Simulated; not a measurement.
# Molecular dynamics of Cl₂FGeH

input.yaml

```yaml
crystal:
  periodic: [false, false, false]
  atoms:
    - { symbol: Ge, position_ang: [0.025406, 0.043427, 0.029123] }
    - { symbol: H, position_ang: [-0.000285, -0.000998, 1.551863] }
    - { symbol: Cl, position_ang: [2.009443, 0.005979, -0.740118] }
    - { symbol: Cl, position_ang: [-0.998763, 1.742923, -0.740616] }
    - { symbol: F, position_ang: [-0.7792, -1.350732, -0.588252] }
basis:
  gaussian: { orbitals: def2-SVP }
hamiltonian:
  xc: pbe0
  dispersion: d4
md:
  timestep: 0.5
  n_steps: 150
  ensemble: nve
  temperature: 500.0
  initial_velocities: maxwell_boltzmann
  seed: 588316
  masses: [{ species: H, mass: 3.016 }]
```

Launched with:

```bash
$ dft run input.yaml --threads 1 --pin off --max-ram 2048MiB --backend cpu --events-out ev --progress --plain --runs-dir out
```

It starts from a relaxed structure.

Output, in part (one step line in 2, the closing report, with atoms numbered from 0):

```
md step     0: t =     0.00 fs  T =   500.0 K  F+E_penalty+E_count = -84265.03734794 eV  E_kin = 0.193890 eV  conserved = -84264.84345794 eV  (25 SCF iters)
md step     2: t =     1.00 fs  T =   494.5 K  F+E_penalty+E_count = -84265.03520650 eV  E_kin = 0.191754 eV  conserved = -84264.84345207 eV  (24 SCF iters)
md step     4: t =     2.00 fs  T =   478.4 K  F+E_penalty+E_count = -84265.02895571 eV  E_kin = 0.185518 eV  conserved = -84264.84343777 eV  (25 SCF iters)
md step     6: t =     3.00 fs  T =   454.0 K  F+E_penalty+E_count = -84265.01947884 eV  E_kin = 0.176061 eV  conserved = -84264.84341774 eV  (23 SCF iters)
md step     8: t =     4.00 fs  T =   424.5 K  F+E_penalty+E_count = -84265.00801441 eV  E_kin = 0.164619 eV  conserved = -84264.84339561 eV  (24 SCF iters)
md step    10: t =     5.00 fs  T =   393.3 K  F+E_penalty+E_count = -84264.99590031 eV  E_kin = 0.152523 eV  conserved = -84264.84337704 eV  (24 SCF iters)
md step    12: t =     6.00 fs  T =   363.4 K  F+E_penalty+E_count = -84264.98428734 eV  E_kin = 0.140922 eV  conserved = -84264.84336513 eV  (23 SCF iters)
md step    14: t =     7.00 fs  T =   336.7 K  F+E_penalty+E_count = -84264.97392028 eV  E_kin = 0.130559 eV  conserved = -84264.84336121 eV  (24 SCF iters)
md step    16: t =     8.00 fs  T =   313.8 K  F+E_penalty+E_count = -84264.96505057 eV  E_kin = 0.121686 eV  conserved = -84264.84336417 eV  (24 SCF iters)
md step    18: t =     9.00 fs  T =   294.3 K  F+E_penalty+E_count = -84264.95750565 eV  E_kin = 0.114135 eV  conserved = -84264.84337085 eV  (24 SCF iters)
md step    20: t =    10.00 fs  T =   277.2 K  F+E_penalty+E_count = -84264.95087705 eV  E_kin = 0.107500 eV  conserved = -84264.84337748 eV  (27 SCF iters)
md step    22: t =    11.00 fs  T =   261.4 K  F+E_penalty+E_count = -84264.94474821 eV  E_kin = 0.101367 eV  conserved = -84264.84338106 eV  (24 SCF iters)
md step    24: t =    12.00 fs  T =   246.3 K  F+E_penalty+E_count = -84264.93888105 eV  E_kin = 0.095501 eV  conserved = -84264.84338026 eV  (24 SCF iters)
md step    26: t =    13.00 fs  T =   231.9 K  F+E_penalty+E_count = -84264.93330937 eV  E_kin = 0.089934 eV  conserved = -84264.84337524 eV  (23 SCF iters)
md step    28: t =    14.00 fs  T =   219.1 K  F+E_penalty+E_count = -84264.92832996 eV  E_kin = 0.084963 eV  conserved = -84264.84336713 eV  (23 SCF iters)
md step    30: t =    15.00 fs  T =   209.0 K  F+E_penalty+E_count = -84264.92441479 eV  E_kin = 0.081056 eV  conserved = -84264.84335886 eV  (24 SCF iters)
md step    32: t =    16.00 fs  T =   203.0 K  F+E_penalty+E_count = -84264.92207717 eV  E_kin = 0.078725 eV  conserved = -84264.84335202 eV  (24 SCF iters)
md step    34: t =    17.00 fs  T =   202.1 K  F+E_penalty+E_count = -84264.92173692 eV  E_kin = 0.078388 eV  conserved = -84264.84334880 eV  (24 SCF iters)
md step    36: t =    18.00 fs  T =   207.0 K  F+E_penalty+E_count = -84264.92360334 eV  E_kin = 0.080253 eV  conserved = -84264.84335000 eV  (24 SCF iters)
md step    38: t =    19.00 fs  T =   217.2 K  F+E_penalty+E_count = -84264.92759937 eV  E_kin = 0.084243 eV  conserved = -84264.84335633 eV  (23 SCF iters)
md step    40: t =    20.00 fs  T =   232.0 K  F+E_penalty+E_count = -84264.93332965 eV  E_kin = 0.089962 eV  conserved = -84264.84336747 eV  (24 SCF iters)
md step    42: t =    21.00 fs  T =   249.4 K  F+E_penalty+E_count = -84264.94009946 eV  E_kin = 0.096717 eV  conserved = -84264.84338272 eV  (23 SCF iters)
md step    44: t =    22.00 fs  T =   267.1 K  F+E_penalty+E_count = -84264.94698074 eV  E_kin = 0.103581 eV  conserved = -84264.84339961 eV  (23 SCF iters)
md step    46: t =    23.00 fs  T =   282.4 K  F+E_penalty+E_count = -84264.95292877 eV  E_kin = 0.109512 eV  conserved = -84264.84341644 eV  (23 SCF iters)
md step    48: t =    24.00 fs  T =   292.7 K  F+E_penalty+E_count = -84264.95693269 eV  E_kin = 0.113503 eV  conserved = -84264.84342980 eV  (24 SCF iters)
md step    50: t =    25.00 fs  T =   295.9 K  F+E_penalty+E_count = -84264.95819404 eV  E_kin = 0.114756 eV  conserved = -84264.84343757 eV  (24 SCF iters)
md step    52: t =    26.00 fs  T =   291.0 K  F+E_penalty+E_count = -84264.95629529 eV  E_kin = 0.112858 eV  conserved = -84264.84343736 eV  (24 SCF iters)
md step    54: t =    27.00 fs  T =   278.2 K  F+E_penalty+E_count = -84264.95132654 eV  E_kin = 0.107899 eV  conserved = -84264.84342802 eV  (23 SCF iters)
md step    56: t =    28.00 fs  T =   259.2 K  F+E_penalty+E_count = -84264.94392453 eV  E_kin = 0.100513 eV  conserved = -84264.84341109 eV  (24 SCF iters)
md step    58: t =    29.00 fs  T =   236.7 K  F+E_penalty+E_count = -84264.93518962 eV  E_kin = 0.091800 eV  conserved = -84264.84338979 eV  (24 SCF iters)
md step    60: t =    30.00 fs  T =   214.3 K  F+E_penalty+E_count = -84264.92648222 eV  E_kin = 0.083113 eV  conserved = -84264.84336873 eV  (24 SCF iters)
md step    62: t =    31.00 fs  T =   195.4 K  F+E_penalty+E_count = -84264.91913840 eV  E_kin = 0.075786 eV  conserved = -84264.84335256 eV  (23 SCF iters)
md step    64: t =    32.00 fs  T =   182.7 K  F+E_penalty+E_count = -84264.91418383 eV  E_kin = 0.070839 eV  conserved = -84264.84334464 eV  (23 SCF iters)
md step    66: t =    33.00 fs  T =   177.4 K  F+E_penalty+E_count = -84264.91213408 eV  E_kin = 0.068788 eV  conserved = -84264.84334563 eV  (26 SCF iters)
md step    68: t =    34.00 fs  T =   179.5 K  F+E_penalty+E_count = -84264.91294197 eV  E_kin = 0.069588 eV  conserved = -84264.84335406 eV  (24 SCF iters)
md step    70: t =    35.00 fs  T =   187.5 K  F+E_penalty+E_count = -84264.91609314 eV  E_kin = 0.072726 eV  conserved = -84264.84336670 eV  (23 SCF iters)
md step    72: t =    36.00 fs  T =   199.7 K  F+E_penalty+E_count = -84264.92080062 eV  E_kin = 0.077420 eV  conserved = -84264.84338015 eV  (24 SCF iters)
md step    74: t =    37.00 fs  T =   213.6 K  F+E_penalty+E_count = -84264.92621992 eV  E_kin = 0.082829 eV  conserved = -84264.84339114 eV  (23 SCF iters)
md step    76: t =    38.00 fs  T =   227.5 K  F+E_penalty+E_count = -84264.93162215 eV  E_kin = 0.088223 eV  conserved = -84264.84339922 eV  (23 SCF iters)
md step    78: t =    39.00 fs  T =   240.0 K  F+E_penalty+E_count = -84264.93648417 eV  E_kin = 0.093080 eV  conserved = -84264.84340372 eV  (23 SCF iters)
md step    80: t =    40.00 fs  T =   250.4 K  F+E_penalty+E_count = -84264.94050600 eV  E_kin = 0.097101 eV  conserved = -84264.84340507 eV  (23 SCF iters)
md step    82: t =    41.00 fs  T =   258.3 K  F+E_penalty+E_count = -84264.94357148 eV  E_kin = 0.100167 eV  conserved = -84264.84340474 eV  (23 SCF iters)
md step    84: t =    42.00 fs  T =   263.7 K  F+E_penalty+E_count = -84264.94567968 eV  E_kin = 0.102276 eV  conserved = -84264.84340375 eV  (23 SCF iters)
md step    86: t =    43.00 fs  T =   266.8 K  F+E_penalty+E_count = -84264.94687250 eV  E_kin = 0.103469 eV  conserved = -84264.84340302 eV  (23 SCF iters)
md step    88: t =    44.00 fs  T =   267.6 K  F+E_penalty+E_count = -84264.94717133 eV  E_kin = 0.103768 eV  conserved = -84264.84340328 eV  (23 SCF iters)
md step    90: t =    45.00 fs  T =   265.9 K  F+E_penalty+E_count = -84264.94653110 eV  E_kin = 0.103126 eV  conserved = -84264.84340490 eV  (23 SCF iters)
md step    92: t =    46.00 fs  T =   261.5 K  F+E_penalty+E_count = -84264.94481772 eV  E_kin = 0.101410 eV  conserved = -84264.84340785 eV  (23 SCF iters)
md step    94: t =    47.00 fs  T =   253.8 K  F+E_penalty+E_count = -84264.94181233 eV  E_kin = 0.098401 eV  conserved = -84264.84341147 eV  (23 SCF iters)
md step    96: t =    48.00 fs  T =   242.0 K  F+E_penalty+E_count = -84264.93724761 eV  E_kin = 0.093833 eV  conserved = -84264.84341505 eV  (24 SCF iters)
md step    98: t =    49.00 fs  T =   225.5 K  F+E_penalty+E_count = -84264.93087496 eV  E_kin = 0.087458 eV  conserved = -84264.84341698 eV  (23 SCF iters)
md step   100: t =    50.00 fs  T =   204.1 K  F+E_penalty+E_count = -84264.92256068 eV  E_kin = 0.079146 eV  conserved = -84264.84341514 eV  (23 SCF iters)
md step   102: t =    51.00 fs  T =   177.9 K  F+E_penalty+E_count = -84264.91239669 eV  E_kin = 0.068988 eV  conserved = -84264.84340895 eV  (23 SCF iters)
md step   104: t =    52.00 fs  T =   148.0 K  F+E_penalty+E_count = -84264.90079315 eV  E_kin = 0.057396 eV  conserved = -84264.84339708 eV  (23 SCF iters)
md step   106: t =    53.00 fs  T =   116.4 K  F+E_penalty+E_count = -84264.88852530 eV  E_kin = 0.045145 eV  conserved = -84264.84337989 eV  (23 SCF iters)
md step   108: t =    54.00 fs  T =    86.0 K  F+E_penalty+E_count = -84264.87669198 eV  E_kin = 0.033332 eV  conserved = -84264.84335980 eV  (23 SCF iters)
md step   110: t =    55.00 fs  T =    59.9 K  F+E_penalty+E_count = -84264.86656900 eV  E_kin = 0.023229 eV  conserved = -84264.84334048 eV  (21 SCF iters)
md step   112: t =    56.00 fs  T =    41.4 K  F+E_penalty+E_count = -84264.85937597 eV  E_kin = 0.016050 eV  conserved = -84264.84332620 eV  (27 SCF iters)
md step   114: t =    57.00 fs  T =    32.7 K  F+E_penalty+E_count = -84264.85601338 eV  E_kin = 0.012693 eV  conserved = -84264.84332029 eV  (20 SCF iters)
md step   116: t =    58.00 fs  T =    34.9 K  F+E_penalty+E_count = -84264.85685406 eV  E_kin = 0.013530 eV  conserved = -84264.84332407 eV  (19 SCF iters)
md step   118: t =    59.00 fs  T =    47.3 K  F+E_penalty+E_count = -84264.86166344 eV  E_kin = 0.018327 eV  conserved = -84264.84333628 eV  (21 SCF iters)
md step   120: t =    60.00 fs  T =    67.9 K  F+E_penalty+E_count = -84264.86967790 eV  E_kin = 0.026324 eV  conserved = -84264.84335357 eV  (24 SCF iters)
md step   122: t =    61.00 fs  T =    94.0 K  F+E_penalty+E_count = -84264.87981018 eV  E_kin = 0.036438 eV  conserved = -84264.84337171 eV  (23 SCF iters)
md step   124: t =    62.00 fs  T =   122.5 K  F+E_penalty+E_count = -84264.89090646 eV  E_kin = 0.047519 eV  conserved = -84264.84338720 eV  (23 SCF iters)
md step   126: t =    63.00 fs  T =   151.0 K  F+E_penalty+E_count = -84264.90197183 eV  E_kin = 0.058574 eV  conserved = -84264.84339785 eV  (23 SCF iters)
md step   128: t =    64.00 fs  T =   177.7 K  F+E_penalty+E_count = -84264.91230778 eV  E_kin = 0.068904 eV  conserved = -84264.84340335 eV  (23 SCF iters)
md step   130: t =    65.00 fs  T =   201.5 K  F+E_penalty+E_count = -84264.92154514 eV  E_kin = 0.078141 eV  conserved = -84264.84340464 eV  (24 SCF iters)
md step   132: t =    66.00 fs  T =   222.3 K  F+E_penalty+E_count = -84264.92959280 eV  E_kin = 0.086189 eV  conserved = -84264.84340377 eV  (24 SCF iters)
md step   134: t =    67.00 fs  T =   240.2 K  F+E_penalty+E_count = -84264.93653581 eV  E_kin = 0.093134 eV  conserved = -84264.84340147 eV  (23 SCF iters)
md step   136: t =    68.00 fs  T =   255.6 K  F+E_penalty+E_count = -84264.94252750 eV  E_kin = 0.099127 eV  conserved = -84264.84340004 eV  (26 SCF iters)
md step   138: t =    69.00 fs  T =   268.9 K  F+E_penalty+E_count = -84264.94769196 eV  E_kin = 0.104292 eV  conserved = -84264.84339998 eV  (23 SCF iters)
md step   140: t =    70.00 fs  T =   280.2 K  F+E_penalty+E_count = -84264.95206318 eV  E_kin = 0.108661 eV  conserved = -84264.84340177 eV  (24 SCF iters)
md step   142: t =    71.00 fs  T =   289.2 K  F+E_penalty+E_count = -84264.95555905 eV  E_kin = 0.112154 eV  conserved = -84264.84340543 eV  (23 SCF iters)
md step   144: t =    72.00 fs  T =   295.5 K  F+E_penalty+E_count = -84264.95799145 eV  E_kin = 0.114582 eV  conserved = -84264.84340982 eV  (23 SCF iters)
md step   146: t =    73.00 fs  T =   298.4 K  F+E_penalty+E_count = -84264.95911030 eV  E_kin = 0.115696 eV  conserved = -84264.84341392 eV  (23 SCF iters)
md step   148: t =    74.00 fs  T =   297.2 K  F+E_penalty+E_count = -84264.95867262 eV  E_kin = 0.115256 eV  conserved = -84264.84341679 eV  (24 SCF iters)
md step   150: t =    75.00 fs  T =   291.7 K  F+E_penalty+E_count = -84264.95652898 eV  E_kin = 0.113112 eV  conserved = -84264.84341675 eV  (26 SCF iters)
Total energy: -84264.95654915 eV, -3096.6800363423 hartree
Atom 0 at     0.043260     0.082576     0.004812 Å, force     0.622050     0.744504     0.976093 eV/Å
Atom 1 at     0.022204     0.100584     1.543546 Å, force     0.014427    -0.096387    -0.244362 eV/Å
Atom 2 at     2.043143    -0.099288    -0.706111 Å, force    -0.008374     0.257012    -0.083151 eV/Å
Atom 3 at    -1.099682     1.717747    -0.701677 Å, force     0.081489     0.307180    -0.223460 eV/Å
Atom 4 at    -0.725596    -1.273126    -0.630103 Å, force    -0.709592    -1.212309    -0.425121 eV/Å
Dipole moment:     0.055862     0.119825     0.336728 e Å
```

The run went to its last step. The conserved energy stayed within 0.028 meV per atom of its start (net change 0.0082 meV per atom), so the integration is sound. A run of 0.075 ps of so small a system gives no equilibrium averages.

The same pairs are bonded in the first frame and the last. Pairs count as bonded within 1.25 times the sum of covalent radii (0.12 Å more for H–H).

Last frame:

```xyz
5
Properties=species:S:1:pos:R:3
Ge 0.043 0.083 0.005
H 0.022 0.101 1.544
Cl 2.043 -0.099 -0.706
Cl -1.100 1.718 -0.702
F -0.726 -1.273 -0.630
```

The run took 8.4 min on 1 thread of Arm Neoverse V1, on a shared host, peak memory 0.18 GiB.
